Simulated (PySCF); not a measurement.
Species: C6H9O (doublet state).
Geometry (GFN2-xTB, Å), atoms numbered from 1 in this order:
```xyz
16
C6H9O angstrom
C      2.5388   -0.2877    0.6201
O      1.5599    0.6962    0.3917
C      0.3140    0.2556    0.0812
C     -0.1769   -1.0265   -0.0577
C     -1.5150   -0.9968   -0.3826
C     -2.0045    0.4133   -0.4821
C     -0.7653    1.2692   -0.1644
H      3.4588    0.2461    0.8533
H      2.2660   -0.9315    1.4630
H      2.6920   -0.9095   -0.2683
H      0.3940   -1.9297    0.0674
H     -2.1454   -1.8486   -0.5486
H     -2.8188    0.6012    0.2241
H     -2.3983    0.6258   -1.4806
H     -0.4955    1.9319   -0.9901
H     -0.9115    1.9001    0.7156
```

The hyperfine couplings belong to this conformer and change with its torsions.

Identity: `COC1=C[CH]CC1` [radical].

Level of theory: PySCF, UKS B3LYP, pcH-1 on C H O, non-relativistic, mean-field spin-orbit, GIAO. Isolated species at its GFN2-xTB geometry (one conformer only). Couplings are sensitive to structure, and on GFN2-xTB geometries they can be far from those on DFT ones. Stability of the SCF solution: not tested.

Question: The isotropic 13C couplings are +57.1, +49.3, -44.1, -20.6, -17.2, -2.6 MHz. Assign them to C1; C3; C4; C5; C6; C7.

Answer: 
| site | a_iso (MHz) | ρ(0) (bohr⁻³) | position | distance from C5 (Å) | spin population | largest \|T\| (MHz) |
| --- | --- | --- | --- | --- | --- | --- |
| C1 | -2.6 | -0.0023 | 2 bonds from C3 | 4.24 | -0.01 | 1.4 |
| C3 | +49.3 | +0.0439 | a main spin site | 2.26 | +0.49 | 89.1 |
| C4 | -44.1 | -0.0392 | 1 bond from C5 | 1.38 | -0.21 | 23.3 |
| C5 | +57.1 | +0.0508 | largest spin population | 0.00 | +0.68 | 107.0 |
| C6 | -20.6 | -0.0183 | 1 bond from C5 | 1.50 | -0.05 | 0.8 |
| C7 | -17.2 | -0.0153 | 1 bond from C3 | 2.40 | -0.04 | 0.7 |

Question: Match the computed a_iso(1H) values +66.6, +55.2, -44.9, +9.0, +4.0 MHz (means over equivalent nuclei) with the sites H8/H9/H10; H11; H12; H13/H14; H15/H16.

Answer: 
```csv
site,a_iso (MHz),ρ(0) (bohr⁻³),position,distance from C5 (Å),bound to,spin population there,largest |T| (MHz)
H8/H9/H10,+4.0,+0.0009,3 bonds from C3,4.56,C1,-0.01,4.0
H11,+9.0,+0.0020,"2 bonds from C5, on C4 of spin population -0.21",2.17,C4,-0.21,4.6
H12,-44.9,-0.0100,1 bond from C5,1.07,C5,+0.68,26.8
H13/H14,+66.6,+0.0149,2 bonds from C5,2.15,C6,-0.05,5.9
H15/H16,+55.2,+0.0123,2 bonds from C3,3.16,C7,-0.04,4.9
```

ρ(0) is the spin density at the nucleus and T the dipolar tensor; entries for several nuclei are means. The Mulliken spin populations are largest on C5 (+0.68), C3 (+0.49), C4 (-0.21) and O2 (+0.06). The positive populations add up to 1.35 and the negative ones to -0.35, together 2S = 1. The angles at C5 add up to 360.0°, so it is planar; its axial dipolar tensor and the negative coupling of its proton fit spin in a p orbital normal to that plane. Main spin sites, with 60 % or more of the largest population: C3, C5; positions count bonds from the nearest.

Class means assume fast exchange of nuclei equivalent by connectivity; if that motion is slow, each nucleus keeps its own coupling. The three 1H nuclei of mean +4.0 MHz run from -1.2 to 6.6 MHz in the frozen geometry.

Run time: the PySCF run behind this (16 atoms in its input) needed 49 s on one thread of Arm Neoverse V2, with a peak memory of 0.97 GiB. The host was shared, so the time is rough.
